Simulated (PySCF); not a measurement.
# SMILES CC[C@@H]1[SiH2][SiH2][C@@H]1F, C$_{4}$H$_{11}$FSi$_{2}$

Geometry:
```tsv
atom	x (Å)	y (Å)	z (Å)
C1	2.446	-0.134	0.305
C2	1.225	-0.702	-0.403
C3	0.038	0.248	-0.320
Si4	-0.753	0.600	1.412
Si5	-2.621	0.518	0.017
C6	-1.211	-0.242	-1.086
F7	-1.310	-1.631	-0.994
H8	2.762	0.797	-0.163
H9	2.215	0.071	1.349
H10	3.274	-0.837	0.264
H11	1.468	-0.895	-1.453
H12	0.952	-1.658	0.049
H13	0.329	1.201	-0.776
H14	-0.517	-0.487	2.368
H15	-0.271	1.841	2.034
H16	-3.118	1.761	-0.587
H17	-3.749	-0.406	0.132
H18	-1.168	-0.038	-2.160
```

The calculation used PySCF, TDDFT wB97X-D/def2-SVPD circular dichroism and optical rotation, one conformer, gas phase. Geometry: GFN2-xTB.

The molecule is flexible and this is one conformer; a measurement averages over conformers. Singlets 4 and 5 lie within 0.01 eV of each other, so their separate moments and overlaps can depend on how they mix.

Q: Draw the ECD and absorption spectra from the lowest 16 states, each a Gaussian of half-width 0.3 eV at 1/e height.

A: 
| E (eV) | λ (nm) | Δε (L mol⁻¹ cm⁻¹) | ε (L mol⁻¹ cm⁻¹) |
| --- | --- | --- | --- |
| 5.74 | 216 | +0.57 | 26.8 |
| 5.84 | 212 | +1.54 | 80 |
| 5.94 | 209 | +3.36 | 198 |
| 6.04 | 205 | +5.86 | 413 |
| 6.14 | 202 | +8.24 | 738 |
| 6.24 | 199 | +9.43 | 1170 |
| 6.34 | 196 | +9.01 | 1770 |
| 6.44 | 193 | +7.69 | 2770 |
| 6.54 | 190 | +6.76 | 4550 |
| 6.64 | 187 | +7.24 | 7400 |
| 6.74 | 184 | +9.53 | 11100 |
| 6.84 | 181 | +13.27 | 14800 |
| 6.94 | 179 | +17.16 | 17300 |
| 7.04 | 176 | +19.11 | 17700 |
| 7.14 | 174 | +17.37 | 15800 |
| 7.24 | 171 | +12.18 | 12200 |
| 7.34 | 169 | +5.78 | 8320 |
| 7.44 | 167 | +0.56 | 5370 |
| 7.54 | 164 | -2.85 | 3920 |
| 7.64 | 162 | -5.71 | 3760 |
| 7.74 | 160 | -9.61 | 4330 |
| 7.84 | 158 | -14.34 | 5080 |
| 7.94 | 156 | -17.20 | 5610 |
| 8.04 | 154 | -15.03 | 5790 |
| 8.14 | 152 | -7.45 | 5760 |
| 8.24 | 150 | +2.16 | 5790 |
| 8.34 | 149 | +9.44 | 5950 |

Δε uses R in velocity form, ε uses f in length form. Only the states computed contribute, so the short-wavelength end is incomplete.

Time and hardware: the PySCF run behind this (18 atoms in its input) needed 2.4 min on one thread of Arm Neoverse V1, with a peak memory of 1.1 GiB. The host was shared with other jobs, which can slow a run.
